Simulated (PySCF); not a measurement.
Species: RuCp(CO)2(CN), C₈H₅NO₂Ru (singlet state).
Cartesian coordinates in Å at the PBE0-D3(BJ)/def2-SVP level; atoms count from 1:
```
atom  x, y, z in Å
Ru1    0.103    0.038   -0.606
C2     0.600   -0.892    1.376
C3    -0.816   -0.857    1.250
C4    -1.230    0.498    1.146
C5    -0.054    1.320    1.232
C6     1.069    0.467    1.374
H7     1.211   -1.786    1.485
H8    -1.468   -1.727    1.182
H9    -2.256    0.848    1.048
H10   -0.032    2.409    1.207
H11    2.105    0.786    1.475
C12    1.653   -0.277   -1.599
O13    2.617   -0.472   -2.180
C14   -0.503    1.272   -1.871
O15   -0.884    2.046   -2.621
C16   -0.796   -1.403   -1.647
N17   -1.346   -2.270   -2.194
```

NICS = −σ at a ghost point: NICS(0) at the centroid of the ring atoms, NICS(1) 1 Å to either side along the normal of their mean plane, zz for the tensor component along that normal. Level: GIAO B3LYP/pcSseg-1 (def2-TZVP on Ru) (PySCF, non-relativistic apart from core potentials, gas phase) on the PBE0-D3(BJ)/def2-SVP geometry, one conformer. Atoms past krypton carry core potentials. Spin–orbit coupling is left out although an atom past zinc is present.

Ring bond lengths (Å): C2–C3 1.422, C3–C4 1.421, C4–C5 1.437, C5–C6 1.418, C6–C2 1.437.

Problem. What do the NICS probes read (ppm)?

Solution. 
```json
{"ring": "C2–C3–C4–C5–C6", "type": "5-membered carbocycle", "NICS(0)": "-25.3", "NICS(1), two faces": "-12.2 / -54.6", "NICS(1)zz, two faces": "-29.6 / -27.7", "rms pucker (Å)": "0.00", "centre to ring atoms, mean (Å)": "1.21"}
```

Problem. What do they say, and how far can they be read as aromaticity?

Solution. 
- C2–C3–C4–C5–C6: mean NICS(1)zz -28.7 ppm, shielded. C2, C3, C4, C5, C6 have four or more neighbours; no verdict on aromaticity is drawn. NICS(0) lies 8 ppm above the mean NICS(1).

Problem. What are the shieldings of the ring atoms and their hydrogens in the same run (means over atoms taken as equivalent)?

Solution. 
| atoms | environment | σ isotropic (ppm) |
| --- | --- | --- |
| C2 (×5) | carbon bonded to 2 C, Ru and H | 86.4 |
| H7 (×5) | hydrogen on carbon | 26.28 |

Problem. How do the values depend on the level or the medium?

Solution. 
```
                                level  NICS(0), C2–C3–C4–C5–C6  mean NICS(1)zz, C2–C3–C4–C5–C6
B3LYP/pcSseg-1 (def2-TZVP on Ru), gas                    -25.3                           -28.7
 PBE0/pcSseg-1 (def2-TZVP on Ru), gas                    -25.7                           -30.1
```

The geometry is the same throughout.

Hardware: one thread of an Intel Xeon at 2.50 GHz, shared host with 64 logical CPUs at a one-minute load of 62. Cost: 3.2 min of wall time, 1.4 GiB resident at most. This is the whole shielding run at B3LYP/pcSseg-1 (def2-TZVP on Ru), SCF included.
